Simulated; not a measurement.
GaH2(nPr) (C₃H₉Ga), relaxed as a singlet with RKS PBE0-D4/def2-SVP, starting from the GFN2-xTB geometry. Force threshold 0.02 eV/Å.

Start:

```xyz
13

Ga    0.769    2.257   -0.387
H     1.304    3.206    0.766
H     1.367    2.670   -1.799
C    -0.470    0.670   -0.090
C     0.334   -0.630    0.093
C    -0.583   -1.830    0.308
H    -1.154    0.547   -0.941
H    -1.093    0.834    0.801
H     1.007   -0.529    0.953
H     0.957   -0.804   -0.793
H    -1.240   -1.966   -0.548
H     0.001   -2.739    0.441
H    -1.198   -1.685    1.194
```

```
step  energy (eV)  largest force component (eV/Å)  SCF passes
   1  -55615.5530                           0.651          15
   2  -55615.6162                           0.240          18
   3  -55615.6236                           0.093          18
   4  -55615.6241                           0.016          13
```

Force components are those of the run's own axes.

End:

Cartesian coordinates in Å:
```
Ga 0.762 2.245 -0.384
H 1.239 3.138 0.825
H 1.305 2.575 -1.827
C -0.438 0.700 -0.094
C 0.334 -0.613 0.090
C -0.572 -1.818 0.307
H -1.120 0.608 -0.957
H -1.069 0.887 0.793
H 1.026 -0.528 0.948
H 0.975 -0.801 -0.790
H -1.249 -1.963 -0.551
H 0.007 -2.746 0.438
H -1.200 -1.684 1.203
```

By distances, no bond broke or formed. The bond that changes most is Ga1–C4, from 2.04 to 1.98 Å (atoms count from 1).

No frequencies were taken in this run, so the end may be a saddle point.

Hardware: 4 threads of Arm Neoverse V2 on a shared host. Wall time 5.5 s.
